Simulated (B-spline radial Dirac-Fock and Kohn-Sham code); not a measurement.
## Core and valence levels of Lr⁷⁷⁺

System: lawrencium as Lr⁷⁷⁺, configuration [Ar] 3d8; nuclear rms radius 5.9465 fm (A = 266).

Input of the calculation (task.json; shells as n, l, electrons):

```json
{"items": [{
  "Z": 103,
  "q": 77,
  "cfg": [[1, 0, 2], [2, 0, 2], [2, 1, 6], [3, 0, 2], [3, 1, 6], [3, 2, 8]],
  "A": 266,
  "rrms": 5.9465,
  "do": ["binding"]
}]}
```

Launch: `python xray_run.py task.json out`

The computed values come from a radial finite-basis atomic code: relaxed Dirac-Fock hole states (ΔSCF) with Breit and QED corrections and a finite nucleus. Correlation and solid-state effects are left out. Energies are counted from the vacuum level.

All terms are in eV, carry their sign (relaxation lowers the binding energy) and add up to the binding energy; ⟨r⟩ is the mean radius of the orbital in the initial state.

| subshell | −ε (Koopmans) | relaxation | Breit | QED | binding energy | ⟨r⟩ (bohr) |
| --- | --- | --- | --- | --- | --- | --- |
| 1s | 160162.7 | -60.79 | -713.68 | -386.57 | 159001.7 | 0.011 |
| 2s | 36143.4 | -19.74 | -95.86 | -69.99 | 35957.8 | 0.047 |
| 2p1/2 | 35205.5 | -25.21 | -158.14 | -10.43 | 35011.7 | 0.037 |
| 2p3/2 | 28314.0 | -18.22 | -75.54 | -10.51 | 28209.7 | 0.049 |
| 3s | 13395.8 | -3.04 | -22.88 | -17.40 | 13352.5 | 0.120 |
| 3p1/2 | 12986.7 | -3.91 | -36.95 | -3.37 | 12942.5 | 0.112 |
| 3p3/2 | 11235.3 | -2.55 | -17.25 | -3.45 | 11212.0 | 0.131 |
| 3d | 10468.1 | -3.52 | -12.95 | 0.19 | 10451.9 | 0.117 |

For the deepest level, K (1s), the Breit terms make up -0.449 % of the binding energy, QED -0.243 % and orbital relaxation -0.038 %.

Spin-orbit splittings: 2p 6802.0 eV, 3p 1730.5 eV.

Going to the tabulated ground configuration of the next ion removes an electron from M4,5 (3d), computed at 10451.9 eV. NIST lists 10310 ± 120 eV as the ionisation energy of this species (theoretical), -141.85 eV from the computed value. Where a p, d or f shell is open in either ion the computed value averages over both j values and all terms, while the table refers to the lowest levels; that difference holds spin-orbit splitting (largest in heavy or highly charged ions), term energies where several electrons share open shells, and correlation, and it can reach 10 % or more.
